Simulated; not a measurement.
Cost and result for the atomization energy of `C[SiH2][SiH](C)F` (14 atoms, 13 bonds).

Z-matrix (Å, degrees):
```
C
Si 1 1.880
H 1 1.092 2 110.9
H 1 1.092 2 110.7 3 -119.9
H 1 1.092 2 110.9 3 120.2
Si 2 2.347 1 110.2 3 -60.4
H 2 1.490 1 110.2 3 178.3
H 2 1.492 1 109.9 3 59.8
F 6 1.612 2 109.3 1 -178.6
C 6 1.863 2 112.3 1 61.0
H 6 1.492 2 110.6 1 -61.6
H 10 1.092 6 111.3 2 57.8
H 10 1.094 6 110.1 2 -62.0
H 10 1.093 6 110.9 2 178.6
```

The species carries charge 0 and has multiplicity 1. All single points use the PBE0-D4/def2-TZVP geometry. It is one conformer, not always the lowest. Program: an electronic-structure code. All runs use 4 threads of an Arm Neoverse V2 on a shared host. Times are those of one run each, without the atoms' runs, and a repeat can differ threefold. Electronic energies, without spin–orbit coupling; frozen cores. CCSD(T)/CBS adds CCSD(T) − MP2 in def2-TZVPP to the MP2 limit, and its time is that of the two runs behind it. T1 = 0.011. B3LYP takes the VWN-RPA correlation (the form of Gaussian; ORCA's B3LYP/G).

CCSD(T)/CBS is a level of theory with its own doubt, some kJ/mol a heavy atom from the limit and from the frozen cores, so smaller differences don't rank the functionals.

| level | functions | wall time | atomization (kcal/mol) | difference from CCSD(T)/CBS | per bond |
| --- | --- | --- | --- | --- | --- |
| PBE-D4/def2-TZVPP (with forces) | 303 | 3.1 s | 1204.1 | 2.3 | 0.2 |
| PBE0-D4/def2-TZVPP | 303 | 4.1 s | 1195.0 | -6.8 | -0.5 |
| r2SCAN-D4/def2-TZVPP (with forces) | 303 | 6.5 s | 1201.6 | -0.2 | 0.0 |
| B3LYP-D4/def2-TZVPP (with forces) | 303 | 6.5 s | 1198.8 | -3.0 | -0.2 |
| B2PLYP/def2-TZVPP | 303 | 7.5 s | 1186.0 | -15.8 | -1.2 |
| ωB97X-V/def2-TZVPP | 303 | 10 s | 1205.3 | 3.5 | 0.3 |
| ωB97M-V/def2-TZVPP (with forces) | 303 | 15 s | 1201.4 | -0.4 | 0.0 |
| MP2/def2-QZVPP | 581 | 36 s | 1196.3 | -5.5 | -0.4 |
| CCSD(T)/def2-TZVPP | 303 | 15 min | 1173.4 | -28.4 | -2.2 |
| CCSD(T)/CBS(def2) | – | 15 min | 1201.8 | 0.0 | 0.0 |

From PBE to PBE0 (25 % exact exchange), in def2-TZVPP and without D4, the atomization energy moves by −8.1 kcal/mol: exact exchange takes away binding that semilocal exchange gives to molecules. In def2-TZVPP, CCSD(T) changes the Hartree–Fock value by +253.5 kcal/mol (the triples alone add +11.8 kcal/mol) and MP2 changes it by +259.5 kcal/mol; breaking electron pairs costs correlation energy, which Hartree–Fock lacks. The D4 term adds +10.9 kcal/mol with B3LYP and +5.8 kcal/mol with PBE0; it sums over pairs of atoms, weighted by their polarisabilities, and B3LYP, whose exchange is more repulsive, gets the larger term.
